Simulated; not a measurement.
Harmonic frequencies (cm⁻¹) at PBE0-D4/def2-TZVP from the program: 93, 107, 157, 360, 402, 432, 472, 486, 527, 643, 714, 778, 843, 879, 929, 939, 1948, 2169, 2204, 2216, 2222.

Q: Which molecule is it?
A. `[SiH3][SiH]1[O][AlH]1`
B. `[SiH3][Al]1[O][SiH2]1`
C. `[O]1[AlH][SiH2][SiH2]1`
D. `S[SiH2]CCl`

A: A.

Wall times of runs on species here: PBE0-D4/def2-TZVP vibrational analysis (4 runs), 2.1 to 2.9 min each. They ran on 2 threads of various Arm Neoverse and Intel Xeon processors. Shared hosts; development build.
